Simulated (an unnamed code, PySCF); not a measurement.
Cl₂Sn, charge -1, doublet, at a GFN2-xTB geometry (such geometries of metal compounds can be far from the true shape) (a state made from the parent by changing its charge; the spin is typed, not shown lowest) (core potentials on Sn) (a gas-phase anion, which may not be bound at this level). Base run: CASSCF(3,4)/def2-SVP run with PySCF.

The PySCF input:
```python
from pyscf import gto, scf, mcscf
import numpy

mol = gto.Mole()
mol.atom = '''
    Sn    0.04214470   -0.03863836    0.63673556
    Cl    1.19748622    1.59142128   -0.92661554
    Cl   -1.32144123   -1.47777903   -0.94613609
'''
mol.basis = 'def2-svp'
mol.ecp = {'Sn': 'def2-svp'}
mol.charge = -1
mol.spin = 1
mol.verbose = 3
mol.build()

mf = scf.ROHF(mol)
mf.kernel()
mc = mcscf.CASSCF(mf, 4, 3)
mc.fix_spin_(ss=0.75)
mc.kernel()
occ = numpy.linalg.eigvalsh(mc.fcisolver.make_rdm1(mc.ci, mc.ncas, mc.nelecas))[::-1]
ss = mc.fcisolver.spin_square(mc.ci, mc.ncas, mc.nelecas)[0]
print('natural occupations', occ.round(4), ' <S^2>', round(ss, 4))
```

Programs used: unnamed code, PySCF; a row that names a program was run with it.

Variants of this job, named by their change:

```
change                                                ΔE vs base (mEh)  natural occupations  <S^2> of the state        outcome
----------------------------------------------------  ----------------  -------------------  ------------------  -------------
base                                                             0.000  1.96 1.00 0.02 0.02                0.75      converged
active space = 9 electrons, 8 orbitals                               -                    -                   -  not converged
state_average = 2 states                                         6.517                    -                   -      converged
active space = 3 electrons, 5 orbitals                               …                    …                0.75      converged
active space = 7 electrons, 9 orbitals                               …                    …                0.75      converged
conv_tol = 1e-5                                                  0.000  1.96 1.00 0.02 0.02                0.75      converged
code = unnamed; correction = SC-NEVPT2, all electrons            -361.2                    -                   -      converged
code = unnamed                                                    0.007                    -                   -      converged
orbitals = fixed (CASCI); correction = SC-NEVPT2                -365.4  1.99 1.00 0.01 0.01                0.75      converged
active space = 5 electrons, 5 orbitals                               …                    …                0.75      converged
correction = SC-NEVPT2                                          -361.2  1.96 1.00 0.02 0.02                0.75      converged
```

Problem. Some entries are withheld; supply them.

Solution. 
- active space = 3 electrons, 5 orbitals, ΔE vs base (mEh): -2.881
- active space = 3 electrons, 5 orbitals, natural occupations: 1.95 1.00 0.02 0.02 0.00
- active space = 7 electrons, 9 orbitals, ΔE vs base (mEh): -35.919
- active space = 7 electrons, 9 orbitals, natural occupations: 1.99 1.98 1.96 1.00 0.03 0.02 0.01 0.01 0.01
- active space = 5 electrons, 5 orbitals, ΔE vs base (mEh): -1.540
- active space = 5 electrons, 5 orbitals, natural occupations: 2.00 1.95 1.00 0.02 0.02

Active orbitals are taken around the Fermi level unless the row says otherwise; CASSCF can end in different local minima, and two programs can end on different orbitals. State-averaged rows give the lowest state.

Open shells are given as the SCF converged; they aren't shown to be the lowest states, and a large step between rows can be another state.

A gas-phase anion may not be bound at this level; its values then depend on the basis.
